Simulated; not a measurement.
Relaxation of MoF6 (intended: SMILES [F][Mo]([F])([F])([F])([F])[F]; all coordinates scaled by 1.25). Method: PBE0-D3(BJ)/def2-TZVP with def2 ECPs, restricted.

Input:
```yaml
crystal:
  periodic: [false, false, false]
  atoms:
    - { symbol: Mo, position_ang: [-0.0012, -0.0018, -0.0007] }
    - { symbol: F, position_ang: [1.324, -0.5271, -1.6379] }
    - { symbol: F, position_ang: [-1.3248, 0.5272, 1.6364] }
    - { symbol: F, position_ang: [-1.3601, 0.9424, -1.4054] }
    - { symbol: F, position_ang: [-1.054, -1.8868, -0.2262] }
    - { symbol: F, position_ang: [1.0524, 1.8821, 0.2288] }
    - { symbol: F, position_ang: [1.3638, -0.936, 1.4051] }
basis:
  gaussian: { orbitals: def2-TZVP }
hamiltonian:
  xc: pbe0
  dispersion: d3bj
magnetization:
  spin_polarized: false
relax:
  f_tol: 0.004
  max_steps: 150
  escape_saddle: false
```

Output:

```
[...]
integrals: 0.14 GiB planned
1314 factors; their error is unknown
mean field: 1.27 GiB planned
mean field evaluation 1: about -18110.3689 eV, gradient 1.2e2 eV
mean field evaluation 2: about -17586.3170 eV, gradient 5.3e2 eV
mean field evaluation 4: about -18131.5662 eV, gradient 9.7e1 eV
mean field evaluation 8: about -18145.4811 eV, gradient 1.6e1 eV
mean field evaluation 16: about -18146.0964 eV, gradient 3.4e-1 eV
mean field -18146.09652926 eV, -666.8567475842 hartree, gradient 3.3e-5 eV, S^2 0.000000; 0 other end points of the search recorded, 0 dependent functions left out
the calculation of the forces begins
reference -18146.09657990 eV, -666.8567494452 hartree; 34, 34 occupied and 192, 192 virtual orbitals, 1314 factors
relax step   1: F+E_penalty+E_count = -18146.20750454 eV  Δ(F+E_penalty+E_count) = +0.000e0 eV  max|allowed force component| = 4.842e0 eV/Å  Δτ_max = 0.0000 Å  (43 SCF iters, accepted)
these checks for a lower state are left out or cut short: starts, cluster_reference, orbital_swaps, neighbouring_geometries, increment
integrals: 0.15 GiB planned
1314 factors; their error is unknown
mean field: 1.32 GiB planned
mean field evaluation 32: about -18152.0351 eV, gradient 3.0e-1 eV
mean field -18152.03515574 eV, -667.0749880822 hartree, gradient 1.5e-5 eV, S^2 0.000000; 0 other end points of the search recorded, 0 dependent functions left out
the calculation of the forces begins
reference -18152.03520435 eV, -667.0749898686 hartree; 34, 34 occupied and 192, 192 virtual orbitals, 1314 factors
relax step   2: F+E_penalty+E_count = -18152.15237790 eV  Δ(F+E_penalty+E_count) = -5.945e0 eV  max|allowed force component| = 3.627e0 eV/Å  Δτ_max = 0.1953 Å  (40 SCF iters, accepted)
these checks for a lower state are left out or cut short: starts, cluster_reference, orbital_swaps, neighbouring_geometries, increment
integrals: 0.16 GiB planned
1314 factors; their error is unknown
mean field: 1.41 GiB planned
mean field -18154.17679463 eV, -667.1536918596 hartree, gradient 9.5e-6 eV, S^2 0.000000; 0 other end points of the search recorded, 0 dependent functions left out
the calculation of the forces begins
reference -18154.17683565 eV, -667.1536933670 hartree; 34, 34 occupied and 192, 192 virtual orbitals, 1314 factors
relax step   3: F+E_penalty+E_count = -18154.29951805 eV  Δ(F+E_penalty+E_count) = -2.147e0 eV  max|allowed force component| = 1.384e0 eV/Å  Δτ_max = 0.1951 Å  (37 SCF iters, accepted)
these checks for a lower state are left out or cut short: starts, cluster_reference, orbital_swaps, neighbouring_geometries, increment
integrals: 0.16 GiB planned
1314 factors; their error is unknown
mean field: 1.39 GiB planned
mean field -18154.33683521 eV, -667.1595732426 hartree, gradient 1.4e-5 eV, S^2 0.000000; 0 other end points of the search recorded, 0 dependent functions left out
the calculation of the forces begins
reference -18154.33687790 eV, -667.1595748112 hartree; 34, 34 occupied and 192, 192 virtual orbitals, 1314 factors
relax step   4: F+E_penalty+E_count = -18154.45850143 eV  Δ(F+E_penalty+E_count) = -1.590e-1 eV  max|allowed force component| = 1.819e-1 eV/Å  Δτ_max = 0.0410 Å  (31 SCF iters, accepted)
these checks for a lower state are left out or cut short: starts, cluster_reference, orbital_swaps, neighbouring_geometries, increment
integrals: 0.16 GiB planned
1314 factors; their error is unknown
mean field: 1.39 GiB planned
mean field -18154.33994651 eV, -667.1596875807 hartree, gradient 1.0e-5 eV, S^2 0.000000; 0 other end points of the search recorded, 0 dependent functions left out
the calculation of the forces begins
reference -18154.33998896 eV, -667.1596891408 hartree; 34, 34 occupied and 192, 192 virtual orbitals, 1314 factors
relax step   5: F+E_penalty+E_count = -18154.46174673 eV  Δ(F+E_penalty+E_count) = -3.245e-3 eV  max|allowed force component| = 5.928e-3 eV/Å  Δτ_max = 0.0053 Å  (34 SCF iters, accepted)
these checks for a lower state are left out or cut short: starts, cluster_reference, orbital_swaps, neighbouring_geometries, increment
integrals: 0.16 GiB planned
1314 factors; their error is unknown
mean field: 1.39 GiB planned
mean field evaluation 64: about -18154.3399 eV, gradient 1.0e-5 eV
mean field -18154.33994978 eV, -667.1596877010 hartree, gradient 1.0e-5 eV, S^2 0.000000; 0 other end points of the search recorded, 0 dependent functions left out
the calculation of the forces begins
reference -18154.33999223 eV, -667.1596892608 hartree; 34, 34 occupied and 192, 192 virtual orbitals, 1314 factors
relax step   6: F+E_penalty+E_count = -18154.46175427 eV  Δ(F+E_penalty+E_count) = -7.540e-6 eV  max|allowed force component| = 1.015e-4 eV/Å  Δτ_max = 0.0012 Å  (34 SCF iters, accepted)
integrals: 0.16 GiB planned
1314 factors; their error is unknown
mean field: 1.39 GiB planned
mean field -18154.33994978 eV, -667.1596877010 hartree, gradient 1.0e-5 eV, S^2 0.000000; 1 other end points of the search recorded, 0 dependent functions left out
the calculation of the forces begins
reference -18154.33999223 eV, -667.1596892608 hartree; 34, 34 occupied and 192, 192 virtual orbitals, 1314 factors
Total energy: -18154.46179672 eV, -667.1641654931 hartree
Atom 0 at     0.000013    -0.000001     0.000014 Å, force    -0.000008    -0.000015    -0.000004 eV/Å
Atom 1 at     1.105968    -0.446286    -1.370727 Å, force     0.000056     0.000065     0.000065 eV/Å
Atom 2 at    -1.106093     0.446170     1.370668 Å, force     0.000084     0.000040     0.000024 eV/Å
Atom 3 at    -1.141607     0.783669    -1.176337 Å, force    -0.000039    -0.000101     0.000042 eV/Å
Atom 4 at    -0.880021    -1.577388    -0.196539 Å, force     0.000023     0.000083    -0.000045 eV/Å
Atom 5 at     0.880073     1.577354     0.196684 Å, force    -0.000020     0.000000    -0.000070 eV/Å
Atom 6 at     1.141767    -0.783518     1.176337 Å, force    -0.000096    -0.000072    -0.000011 eV/Å
Dipole moment:    -0.000001    -0.000002    -0.000001 e Å
```

Vibrations at the relaxed geometry, end of the output:

```
the calculation of the forces begins
reference -18154.33994043 eV, -667.1596873571 hartree; 34, 34 occupied and 192, 192 virtual orbitals, 1314 factors
Total energy: -18154.46179831 eV, -667.1641655519 hartree
Atom 0 at     0.000013    -0.000001     0.000014 Å, force    -0.000008    -0.000015    -0.000005 eV/Å
Atom 1 at     1.105968    -0.446286    -1.370727 Å, force     0.000055     0.000065     0.000065 eV/Å
Atom 2 at    -1.106093     0.446170     1.370668 Å, force     0.000085     0.000040     0.000023 eV/Å
Atom 3 at    -1.141607     0.783669    -1.176337 Å, force    -0.000038    -0.000102     0.000043 eV/Å
Atom 4 at    -0.880021    -1.577387    -0.196539 Å, force     0.000023     0.000083    -0.000046 eV/Å
Atom 5 at     0.880073     1.577354     0.196684 Å, force    -0.000021     0.000000    -0.000070 eV/Å
Atom 6 at     1.141768    -0.783518     1.176337 Å, force    -0.000096    -0.000072    -0.000011 eV/Å
Dipole moment:    -0.000001    -0.000001    -0.000001 e Å
Vibrations: 120.30 120.30 120.30 260.31 260.31 260.31 313.76 313.76 313.76 662.49 662.49 753.75 753.75 753.75 762.55 cm⁻¹, zero-point energy 0.398726 eV
```

Outcome: the intended bonds are there; minimum. Bonds are judged by distance (1.2 times the sum of covalent radii, 1.32 for bridging hydrogen, 1.5 where pieces are held stiffly; atoms across a flat four-ring of two O, N, S or halogen bridges, and doubly bridged s-block atoms, are not joined).
